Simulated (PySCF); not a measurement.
The third ionisation energy along the halogens

Calculated with PySCF 2.14 from differences of total energies of unrestricted determinants, without spin-orbit coupling. Values in eV. The last column holds reference values (NIST; (s) semi-empirical, (t) theoretical, else measured). Unmarked ones compare directly (S terms, centres of terms, or small fine structure); those marked * lie between the lowest fine-structure levels and include a spin-orbit shift.

```
                                                                                  element                                   configurations     UHF     LDA    PBE0  MP2 (valence)  SCS-MP2 (valence)  MP2 (valence and next inner shell)           reference
  F (aug-cc-pCVTZ-DK with one added diffuse shell each of s, p, d, f type, spin-free X2C)                      [He] 2s2 2p3 → [He] 2s2 2p2  62.226  63.151  62.906         62.823             62.555                              62.871        62.708 (s) *
 Cl (aug-cc-pCVTZ-DK with one added diffuse shell each of s, p, d, f type, spin-free X2C)                      [Ne] 3s2 3p3 → [Ne] 3s2 3p2  38.958  39.661  39.659         39.616             39.416                              39.662   39.8 ± 0.11 (s) *
I (aug-cc-pwCVTZ-DK3 with one added diffuse shell each of s, p, d, f type, spin-free X2C)            [Kr] 4d10 5s2 5p3 → [Kr] 4d10 5s2 5p2  29.850  30.499  30.402         30.303             30.174                              30.580     29.57 ± 0.025 *
  At (aug-cc-pwCVTZ-DK3 with one added diffuse shell each of s, d, f type, spin-free X2C)  [Xe] 4f14 5d10 6s2 6p3 → [Xe] 4f14 5d10 6s2 6p2  28.230  28.860  28.735         28.607             28.496                              28.909  26.58 ± 0.05 (s) *
```

For At a determinant mixes LS terms or the coupling is close to jj, so these rows are model values.

"Valence" correlates the outer s and p shells and, in groups 3 to 12 and the f block, the outer d or f shell, open or full, or the next shell where the ion has no valence electron left; the wider scheme adds the next inner shell.
